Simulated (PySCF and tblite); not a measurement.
Values are calculated unless marked as measured or tabulated.
C₆H₇FS, numbered as in [CH:1]#[C:2][C@@H:3]1[CH2:4][C@H:5]([F:6])[CH2:7][S:8]1.

Conformers came from 60 starts (ETKDG and KDG, MMFF94s, GFN2-xTB); geometries are GFN2-xTB. Energies: OPBE-D3(BJ)/def2-SVP (IEF-PCM, cyclohexane), with GFN2-xTB thermal terms (modes under about 100 cm⁻¹ blended into free rotors). Symmetry numbers and mirror images are counted. Conformers within 2.5 kcal/mol (GFN2-xTB free energy) were kept, 5 at most. GIAO shieldings: BLYP/pcSseg-1 (IEF-PCM, cyclohexane). Shifts are against TMS (¹H), TMS (¹³C) at the same level. Programs: PySCF with density fitting and tblite.

The 5-ring runs over atoms 3–4–5–7–8.

```tsv
conformer	shape	symmetry	E(GFN2) kcal/mol	E(DFT) kcal/mol
1	5-ring envelope (ring torsions 49, -44, 22, 5, -31°)	C1	0.00	0.04
2	5-ring envelope (ring torsions -30, 1, 22, -38, 45°)	C1	0.03	0.00
```

Task: How much do the weights at 298.15 K and the averaged shift of C3 depend on how the conformers are weighted?

Result: 
| weighting | 1 (%) | 2 (%) | δ (ppm) | rms dipole (D) |
| --- | --- | --- | --- | --- |
| DFT energy with thermal terms, symmetry and mirror images (full scheme) | 51 | 49 | 41.9 | 1.47 |
| DFT energy with symmetry and mirror images | 48 | 52 | 42.1 | 1.49 |
| bare DFT energy | 48 | 52 | 42.1 | 1.49 |
| GFN2-xTB energy with symmetry and mirror images | 51 | 49 | 41.8 | 1.47 |
| GFN2-xTB free energy | 54 | 46 | 41.6 | 1.45 |
| leading conformer alone | 100 | 0 | 37.9 | 1.06 |
| equal weights | 50 | 50 | 42.0 | 1.48 |

The largest departure from the full scheme, 3.9 ppm, comes with: leading conformer alone.

The calculation behind this (15 atoms in its input) took 48 s on one thread of Arm Neoverse V2. The host was shared with other jobs.
